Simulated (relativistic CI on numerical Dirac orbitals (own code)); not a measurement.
What each ingredient does to the levels of Mc⁹²⁺

Base calculation: Dirac-Coulomb-Breit CI, separate exchange-only KLI orbitals for each configuration, model QED, unscaled Slater integrals.

CI space (outside the closed core [Ne]): 3s2.3p6.3d5, 3s2.3p5.3d6, 3s2.3p4.3d7, 3s.3p6.3d6, 3p6.3d7, 3s2.3p6.3d4.4s, 3s.3p5.3d7, 3s2.3p6.3d4.4p, 3s2.3p6.3d4.4d, 3s2.3p4.3d6.4s, 3s2.3p5.3d5.4s, 3s2.3p6.3d4.4f, 3s2.3p6.3d3.4s2, 3s2.3p4.3d6.4p, 3s2.3p5.3d5.4p, 3s2.3p6.3d3.4s.4p, 3s2.3p6.3d3.4s.4d, 3s.3p5.3d6.4s, 3s2.3p6.3d4.5s, 3s2.3p5.3d4.4s2, 3s2.3p6.3d3.4p2, 3s.3p6.3d5.4s, 3s2.3p6.3d4.5d, 3s2.3p6.3d4.5g, 3s2.3p6.3d3.4d2, 3p6.3d5.4s2. Levels of other configurations are missing.

The lowest level and the first level of each name with at least 55 % of one term (blank where a level has no safe partner in the second run):

| Level | Base (eV) | Shift (eV) |
| --- | --- | --- |
| 3s2.3p6.3d5 2D_5/2 | 0.00 | 0.00 |
| 3s2.3p6.3d5 2D_3/2 | 623.02 | +0.52 |
| 3s2.3p6.3d5 2I_13/2 | 1110.37 | -3.38 |
| 3s2.3p6.3d5 4G_9/2 | 1110.82 | -2.71 |
| 3s2.3p6.3d5 4D_1/2 | 1126.41 | -1.75 |
| 3s2.3p6.3d5 4F_5/2 | 1146.03 | -1.22 |
| 3s2.3p6.3d5 2P_3/2 | 1201.43 | -0.28 |
| 3s2.3p5.3d6 4H°_13/2 | 1668.48 | -4.03 |
| 3s2.3p5.3d6 4I°_15/2 | 1678.99 | -4.19 |

At this charge energies of transitions that change n are usually good to better than 1 %, and those within a shell (Δn = 0) to a few per cent.

(1) One thing was changed in a second run, which moved the levels as shown. Which?
A. valence Slater integrals scaled by 0.9
B. QED terms removed
C. configuration mixing switched off
D. Breit term removed

Results:

(1) C. Configuration mixing switched off. Without mixing, levels that were pushed by configurations of the same parity and J return to their single-configuration places.

LS names give the leading component of a level, which can be under half, so a name can repeat, a term be missing and a line seem to break the LS rules.

Run times: of two timed runs behind this, the shorter took 18 s of wall time and the longer 19 s, on one thread (processor not recorded).
